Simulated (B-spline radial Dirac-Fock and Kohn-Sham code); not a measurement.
## Ac³⁺: photoemission with 892 eV photons

System: actinium as Ac³⁺, [Xe] 4f14 5d10 6s2 6p6.

The run's input, task.json:

```json
{"items": [{
  "Z": 89,
  "q": 3,
  "cfg": [[1, 0, 2], [2, 0, 2], [2, 1, 6], [3, 0, 2], [3, 1, 6], [3, 2, 10], [4, 0, 2], [4, 1, 6], [4, 2, 10], [4, 3, 14], [5, 0, 2], [5, 1, 6], [5, 2, 10], [6, 0, 2], [6, 1, 6]],
  "A": 227,
  "rrms": 5.6697,
  "do": ["binding", "quiet", "photo", "scan"],
  "hv": [21.22, 892.0, 1253.6, 1486.9, 2000, 3680.0, 4000, 4830.0, 5470.0, 22162.9, 30000, 40000, 61700.0, 78800.0, 127000.0, 136000.0]
}]}
```

Launch: `python xray_run.py task.json out`

These are calculated numbers from an atomic code on a B-spline grid; the model is independent-particle photoionisation in a Dirac-Hartree-Slater potential with a Latter tail, all multipoles, thresholds from Dirac-Fock ΔSCF. The asymmetry parameter β is from the dipole term alone. Kinetic energies are from the vacuum level.

The last column is dσ/dΩ = σ/(4π) · [1 − (β/2) P₂(cos θ)] at θ = 0° from the beam of unpolarised light.

```
subshell  electrons  binding (eV)  kinetic (eV)  σ (kb)      β  dσ/dΩ (kb/sr)
   4d3/2          4         711.5         180.5     222  -0.28           20.1
   4d5/2          6         676.1         215.9     366   0.10           27.7
   4f5/2          6         347.3         544.7     841   0.67           44.4
   4f7/2          8         338.7         553.3       ?      ?              ?
      5s          2         309.2         582.8    19.5   1.60          0.310
   5p1/2          2         248.8         643.2    15.2   0.97          0.620
   5p3/2          4         206.3         685.7    57.2   1.04           2.18
   5d3/2          4         114.8         777.2    54.2   0.73           2.75
   5d5/2          6         108.5         783.5    83.1   1.02           3.23
      6s          2         70.47         821.5    4.53   1.66         0.0616
   6p1/2          2         51.31         840.7    3.16   1.16          0.105
   6p3/2          4         43.86         848.1    10.5   1.16          0.353
```

**Question.** What are σ and β for 4f7/2?

**Answer.** σ = 1090 kb, the largest of all subshells and 39 % of the total, and β = 0.71, which gives dσ/dΩ = 56.1 kb/sr.
